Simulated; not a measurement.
`N[SiH2]C(=O)O` + `[NH2][GeH2][NH2]` → `N[SiH2][NH][GeH2][NH2]` + `O=CO`  (ligand exchange at the Si–C bond)

Program: an electronic-structure code. Geometries: PBE0-D4/def2-TZVP. ΔE: electronic, gas phase. CCSD(T)/CBS adds triple-zeta CCSD(T) − MP2 to the extrapolated MP2 energy (def2 sets, frozen cores). This one scheme is used for every species. DFT in def2-TZVPP. For Ge outer-core shells are correlated without core-valence functions, which leaves a few kJ/mol of doubt a bond. Scalar relativity is left out up to krypton. Each species was taken in one conformer, which may not be the lowest.

```csv
level,ΔE (kcal/mol),difference from CCSD(T)/CBS
r2SCAN-D4,-19.3,0.9
PBE0-D4,-19.3,0.9
ωB97M-V,-19.8,0.4
HF/def2-TZVPP,-22.2,-2.0
MP2/def2-TZVPP,-21.7,-1.5
SCS-MP2/def2-TZVPP,-21.5,-1.3
CCSD/def2-TZVPP,-21.0,-0.8
CCSD(T)/def2-TZVPP,-20.7,-0.5
MP2/def2-QZVPP,-21.5,-1.3
CCSD/CBS(def2),-20.5,-0.3
CCSD(T)/CBS,-20.2,0
```

Largest T1 diagnostic among the species: 0.016.

The D4 term adds −1.1 kcal/mol with B3LYP and −0.7 kcal/mol with PBE0; it sums over pairs of atoms, weighted by their polarisabilities, and B3LYP, whose exchange is more repulsive, gets the larger term. From PBE to PBE0 (25 % exact exchange), in def2-TZVPP and without D4, ΔE moves by −1.7 kcal/mol.

B3LYP here is the variant with VWN-RPA as its local correlation; programs differ in this.

CCSD(T)/CBS has its own doubt, a few kJ/mol and more with outer-core shells, so smaller differences from it don't rank the levels.

Wall-clock times of runs on species here (5 to 14 atoms): PBE0-D4/def2-TZVPP single point (4 runs), 1.1 to 4.4 s each on 2 to 4 threads, plus one NVIDIA H100 GPU for one of the runs; CCSD(T)/def2-QZVPP single point, 8 min on 2 threads. They ran on various AMD EPYC and Arm Neoverse processors (where recorded). Some hosts and some GPUs were shared, so the times are rough. The program was a development build.
